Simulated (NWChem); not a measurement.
```json
[
 {"": "A", "SMILES": "[F][Ge]([OH])([F])[F]", "formula": "GeHOF3", "geometry optimised at": "PBE0/def2-SVP"},
 {"": "B", "SMILES": "[SH][Ge][Cl]", "formula": "GeHSCl, singlet", "geometry optimised at": "PBE0/def2-SVP"},
 {"": "C", "SMILES": "[NH3]->[Au][Br]", "formula": "AuNH3Br", "geometry optimised at": "PBE0/def2-SVP"},
 {"": "D", "SMILES": "[Au](<-[NH3])[I]", "formula": "AuNH3I", "geometry optimised at": "PBE0/def2-SVP"}
]
```

Task: Rank by vertical ionisation energy (ΔSCF), lowest first, as NWChem gives it at CAM-B3LYP/def2-SVP; def2 core potentials past Kr. Flexible species stand in one conformer each, which need not be the lowest.

Result: D (8.31 eV), C (8.84 eV), B (9.66 eV), A (13.56 eV)
